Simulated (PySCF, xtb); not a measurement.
C4H5, SMILES C=[C]C=C (connectivity only; charge and spin as stated), charge +1, multiplicity 1. The values are those of a single conformer.

Harmonic wavenumbers (cm⁻¹) from GFN2-xTB run with xtb at its own minimum, in rising order: 202, 211, 262, 508, 526, 742, 825, 913, 923, 977, 1065, 1152, 1236, 1341, 1542, 2023, 2957, 2993, 3023, 3069, 3107.

Problem. What does PBE0-D3(BJ)/def2-SVP (PySCF) give at its own minimum? (An estimate is asked for; the answer gives what the named calculation found.)

Solution. 213, 239, 377, 548, 575, 865, 868, 925, 983, 1102, 1121, 1272, 1292, 1420, 1600, 1999, 3106, 3166, 3194, 3196, 3287. Paired by order, the mean absolute difference is 86 cm⁻¹ and the zero-point energies are 42.3 and 44.8 kcal/mol.
